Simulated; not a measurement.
One group Y is varied and pulled off as a radical: drum (HSn)5(YSn)O6(HCO2)6. Isolated molecules, 0 K electronic values unless said otherwise. Each species was relaxed from one start; no search for lower structures was made at this level. In the def2 sets, heavy atoms carry core potentials. All members: neutral, multiplicity 1. Level: PBE0-D3(BJ)/def2-SVP // PBE-D3(BJ)/def2-SVP, beside PBE-D3(BJ)/def2-SVP at the same geometries.

```json
[
 {"species": "drum (HSn)5(benzylSn)O6(HCO2)6", "HOMO–LUMO gap, PBE (eV)": "3.11", "HOMO–LUMO gap, PBE0-D3(BJ) (eV)": "4.83"},
 {"species": "drum (HSn)5(allylSn)O6(HCO2)6", "HOMO–LUMO gap, PBE (eV)": "3.46", "HOMO–LUMO gap, PBE0-D3(BJ) (eV)": "5.32"},
 {"species": "drum (HSn)5(tert-butylSn)O6(HCO2)6", "HOMO–LUMO gap, PBE (eV)": "3.71", "HOMO–LUMO gap, PBE0-D3(BJ) (eV)": "5.68"},
 {"species": "drum (HSn)5(isopropylSn)O6(HCO2)6", "HOMO–LUMO gap, PBE (eV)": "3.83", "HOMO–LUMO gap, PBE0-D3(BJ) (eV)": "5.85"},
 {"species": "drum (HSn)5(n-butylSn)O6(HCO2)6", "HOMO–LUMO gap, PBE (eV)": "4.00", "HOMO–LUMO gap, PBE0-D3(BJ) (eV)": "withheld"},
 {"species": "drum (HSn)5(methylSn)O6(HCO2)6", "HOMO–LUMO gap, PBE (eV)": "4.15", "HOMO–LUMO gap, PBE0-D3(BJ) (eV)": "6.36"}
]
```

Q: Fit y = a + b·x, y being the HOMO–LUMO gap at the first level, to the 5 complete rows by least squares, with x = the PBE value in eV. Give a, b and the rms residual, and predict the withheld value.

A: Means of the 5 rows: x̄ = 3.652, ȳ = 5.608 eV. Σ(x − x̄)² = 0.61368 and Σ(x − x̄)(y − ȳ) = 0.89872, so b = 1.464 and a = ȳ − b·x̄ = 0.261 eV. The rms residual is 0.016 eV. At x = 4 the line gives 6.12 eV. The run for drum (HSn)5(n-butylSn)O6(HCO2)6 gave 6.07 eV, so the line is off by 0.05 eV, more than twice the rms residual.

Codes: unnamed code.
